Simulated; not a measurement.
Input:

Input:
```yaml
crystal:
  periodic: [false, false, false]
  atoms:
    - {symbol: F, position_ang: [-0.88124966, -1.26990316, -0.35124037]}
    - {symbol: As, position_ang: [0.00255775, -0.00276921, 0.28368688]}
    - {symbol: F, position_ang: [1.53857596, -0.12034645, -0.36183635]}
    - {symbol: F, position_ang: [-0.66670471, 1.40040338, -0.32710850]}
basis:
  gaussian:
    orbitals: def2-TZVPD
hamiltonian:
  xc: {name: B3LYP}
total_charge: 1
magnetization: {spin_polarized: true, initial_magnetization: 1}
output: {forces: true}
```

Q: Predict the final energy.

A: -2535.22384 Eh (B3LYP/def2-TZVPD). The basis has 174 functions.
